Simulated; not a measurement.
Species: I+. Configuration: [Kr] 4d10 5s1.5 5p4 4f0.5 (fractional occupations, a model configuration). Calculated with a radial shooting solver on a logarithmic mesh with Libxc functionals: scalar-relativistic Kohn-Sham, RPBE, spin-polarised, spherical densities, finite nucleus; open shells are filled with parallel spins first (spin-orbit coupling, left out, can overturn this in heavy ions); Fermi nuclear charge, rms radius 4.75 fm.

Local quantities along the radius. ELF = 1/(1 + alpha^2) is the electron localisation function; alpha = (tau - tau_W)/tau_unif compares the Pauli kinetic energy density with that of the uniform gas (summed over spins); -r V(r) is the screened charge that the Kohn-Sham potential of spin up presents (atomic units). tau is taken from the large components.

| r (bohr) | ELF | alpha | -r V(r) |
|---|---|---|---|
| 0.001827 | 0.999 | 0.02434 | 52.54 |
| 0.002536 | 0.999 | 0.02630 | 52.34 |
| 0.003549 | 0.999 | 0.03012 | 52.06 |
| 0.004926 | 0.999 | 0.03687 | 51.68 |
| 0.006838 | 0.998 | 0.04938 | 51.16 |
| 0.009493 | 0.995 | 0.07434 | 50.45 |
| 0.01318 | 0.983 | 0.1301 | 49.50 |
| 0.01829 | 0.931 | 0.2723 | 48.26 |
| 0.02539 | 0.701 | 0.6536 | 46.64 |
| 0.03554 | 0.357 | 1.343 | 44.52 |
| 0.04933 | 0.388 | 1.256 | 41.99 |
| 0.06848 | 0.678 | 0.6884 | 38.95 |
| 0.09506 | 0.731 | 0.6072 | 35.31 |
| 0.132 | 0.415 | 1.188 | 31.13 |
| 0.1832 | 0.407 | 1.206 | 26.62 |
| 0.2543 | 0.740 | 0.5925 | 22.02 |
| 0.3559 | 0.599 | 0.8183 | 17.42 |
| 0.494 | 0.199 | 2.007 | 13.20 |
| 0.6858 | 0.721 | 0.6220 | 9.674 |
| 0.952 | 0.680 | 0.6861 | 6.620 |
| 1.322 | 0.288 | 1.572 | 4.473 |
| 1.835 | 0.502 | 0.9953 | 3.328 |
| 2.547 | 0.743 | 0.5886 | 2.565 |
| 3.564 | 0.290 | 1.564 | 1.885 |
| 4.947 | 0.003 | 18.72 | 1.833 |
| 6.867 | 0.004 | 14.96 | 1.598 |
| 9.533 | 0.010 | 10.13 | 1.702 |
| 13.23 | 0.004 | 15.71 | 1.395 |
| 18.37 | 0.000 | 50.53 | 1.362 |

On this mesh the ELF has minima near r = 0.042, 0.16, 0.49, 1.3 bohr, which separate the shells, and maxima near 0.080 (0.75), 0.30 (0.76), 0.80 (0.77), 2.5 (0.74).

The calculation behind this took 0.33 s (wall time) on one thread of Arm Neoverse V2. The host was shared with other jobs.
